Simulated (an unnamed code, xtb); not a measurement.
One start, two levels: C5H10S, drawn as CC1(S)CCC1.

```xyz
16

C     -0.0355     0.4566    -0.2409
C     -0.0810    -0.8842     1.4474
C     -0.9598    -0.6722     0.2204
C      0.8426     0.2396     0.9930
S     -0.8556     2.0918    -0.2369
C      0.6818     0.1701    -1.5660
H     -0.6089    -0.6453     2.3966
H      0.4215    -1.8761     1.4455
H     -1.9823    -0.3305     0.4934
H     -0.9605    -1.5583    -0.4522
H      1.8665    -0.1286     0.7608
H      0.8383     1.0959     1.7025
H     -1.7491     1.7367    -1.2655
H     -0.0496     0.1756    -2.4014
H      1.1829    -0.8217    -1.5415
H      1.4486     0.9507    -1.7553
```
Charge 0, spin multiplicity 1.

With GFN2-xTB (xtb 6.7.1) the first stationary point (minimum) lies 0.242 eV below the start; the intended bonds are there; point group C1.

Q: What does PBE0-D3(BJ)/def2-TZVP, restricted (unnamed code) give from the same start?

A: The same connectivity: the first stationary point (minimum) lies 0.298 eV below the start; the intended bonds are there; point group C1.
Bond lengths (Å): C1–C3 1.547, C1–C4 1.546, C1–S5 1.813, C1–C6 1.515, C2–C3 1.540, C2–C4 1.540, C2–H7 1.090, C2–H8 1.091, C3–H9 1.090, C3–H10 1.092, C4–H11 1.091, C4–H12 1.092, S5–H13 1.344, C6–H14 1.093 (the first ones only); angles (°): C3–C1–C4 88.1, C3–C1–S5 117.9, C3–C1–C6 112.7, C4–C1–S5 112.0, C4–C1–C6 112.6, S5–C1–C6 111.5, C3–C2–C4 88.6, C3–C2–H7 117.1, C3–C2–H8 112.4, C4–C2–H7 117.0, C4–C2–H8 112.2, H7–C2–H8 108.5, C1–C3–C2 88.6, C1–C3–H9 111.2 (the first ones only). PBE0-D3(BJ): Another start of this set ends 0.46 eV lower at this level (C[C@@H]1SC1(C)C; C1). Bonds are judged by distance (1.2 times the sum of covalent radii, 1.32 for bridging hydrogen, 1.5 where pieces are held stiffly; atoms across a flat four-ring of two O, N, S or halogen bridges, and doubly bridged s-block atoms, are not joined).
